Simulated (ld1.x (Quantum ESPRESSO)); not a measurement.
Building the ultrasoft potential for einsteinium (LDA (PZ), scalar-relativistic).

Es, ultrasoft, made with ld1.x (Quantum ESPRESSO) 7.5 (LDA (PZ), scalar-relativistic). Core [Xe] 4f14 5d10 6s2, reference 5f11 6p6 6d0 7s1.5 7p0 (charge +0.5). Waves: 7s (bound): rcut 2.70, rcutus 3.55 bohr; 7s channel at 3.4 Ry: rcut 2.70, rcutus 3.55 bohr; 6p (bound): rcut 2.25, rcutus 2.80 bohr; 7p (bound, empty): rcut 2.25, rcutus 2.80 bohr; 6d (bound, empty): rcut 2.60, rcutus 2.90 bohr; 6d channel at 0.35 Ry: rcut 2.60, rcutus 2.90 bohr; 5f (bound): rcut 1.45, rcutus 1.65 bohr; 5f channel at 1.05 Ry: rcut 1.45, rcutus 1.65 bohr. Local part: all-electron potential smoothed inside 1.90 bohr (lloc = -1). Core correction: none. Augmentation charge: PSQ, inside the norm-conserving radii.

All-electron outer shells of the reference configuration (LDA (PZ), scalar-relativistic, ld1.x):

| shell | level (eV) | outermost node (bohr) | outermost maximum (bohr) |
| --- | --- | --- | --- |
| 5d | -134.74 | 0.38 | 0.69 |
| 6s | -61.72 | 0.67 | 1.15 |
| 6p | -28.02 | 0.77 | 1.43 |
| 5f | -7.95 | 0.38 | 0.84 |
| 7s | -6.91 | 1.53 | 3.13 |
| 6d | -3.57 | 0.93 | 2.32 |
| 7p | -2.98 | 2.00 | 4.56 |

(1) Is the overlap operator S = 1 + Σ q|β⟩⟨β| positive definite (Bessel basis up to 400 Ry)?

Results:

(1) No: its lowest eigenvalue is -0.243, in the p channel, so the generalised eigenproblem breaks down once the basis is large enough.

Its largest configuration-test error is -11 meV (5f11 6p6 6d0 7s0 7p0). Test run stopped at test 4 of 9 (negative rho).

The ghost test of this file was not conclusive. Its overlap operator is not positive definite in a basis up to 400 Ry (lowest eigenvalue s -0.09, p -0.24), so the file is unfit for use: the generalised eigenproblem breaks down once the basis is large enough, and its test numbers describe a broken file.

Run time: the calculation behind this took 4.4 s on one thread (processor not recorded).
